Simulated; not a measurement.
Results of a calculation; reference values are marked as such.
Ra3+, 85 electrons, occupied as [Xe] 4f14 5d8 6s2 6p5 5f2 (not the ground configuration). Level of theory: scalar-relativistic Kohn-Sham, BLYP, spin-unpolarised, spherical densities, finite nucleus; Fermi nuclear charge, rms radius 5.7211 fm (a radial shooting solver on a logarithmic mesh with Libxc functionals).

Normalised radial functions P(r) = r R(r), r in bohr:

| r | 5p |
|---|---|
| 0.001991 | 0.0130 |
| 0.003192 | 0.0275 |
| 0.005117 | 0.0571 |
| 0.008138 | 0.1122 |
| 0.01305 | 0.2058 |
| 0.02075 | 0.3224 |
| 0.03327 | 0.3747 |
| 0.05333 | 0.1651 |
| 0.08482 | -0.3308 |
| 0.136 | -0.4593 |
| 0.218 | 0.4034 |
| 0.3467 | 0.6056 |
| 0.5559 | -0.8364 |
| 0.8841 | -1.2320 |
| 1.417 | -0.3785 |
| 2.272 | -0.0259 |
| 3.614 | -0.0003 |
| 5.794 | 0.0000 |
| 9.215 | 0.0000 |

5p: eigenvalue -193.17 eV, 3 radial nodes at r = 0.0633, 0.181, 0.434 bohr, <r> = 0.818 bohr, 90 % of the charge inside 1.17 bohr.

Time and hardware: the calculation behind this took 0.19 s (wall time) on one thread (processor not recorded).
